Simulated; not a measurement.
Problem. The mean radii <r> (bohr) of the occupied orbitals of an atom or ion are listed with their occupations. All-electron calculation, scalar-relativistic Kohn-Sham, PBE, spin-polarised, spherical densities, point nucleus. Program: a radial shooting solver on a logarithmic mesh with Libxc functionals.

orbital  occ.      <r>
1s up       1  0.01299
1s down     1  0.01299
2s up       1  0.05451
2s down     1  0.05451
2p up       3  0.05132
2p down     3  0.05132
3s up       1   0.1408
3s down     1   0.1408
3p up       3   0.1459
3p down     3   0.1459
3d up       5   0.1329
3d down     5   0.1329
4s up       1   0.3038
4s down     1   0.3038
4p up       3   0.3288
4p down     3   0.3288
4d up       5   0.3406
4d down     5   0.3405
4f up       7   0.3339
4f down     7   0.3338
5s up       1   0.6263
5s down     1   0.6247
5p up       3   0.7070
5p down     3   0.7049
5d up       5   0.8235
5d down     5   0.8206
6s up       1    1.371
6s down     1    1.379
6p up       3    1.714
6p down     3    1.732
5f up       6    1.280
7s up       1    3.860
6d up       2    3.231

Name the element and its charge. Open shells, if any, are filled with parallel spins first.

Solution. Z = 95, americium, charge 0: Am in [Rn] 5f6 6d2 7s1. The 1s radius gives Z: for a bare nucleus <r> = (2 gamma + 1)/(2Z) with gamma = sqrt(1 - (Z/c)^2), 0.01285 bohr for Z = 95, and screening makes it slightly larger (0.01299 here). The occupations add up to 95, and the charge is Z minus that.

The run behind this took 0.39 s of wall time on one thread (processor not recorded).
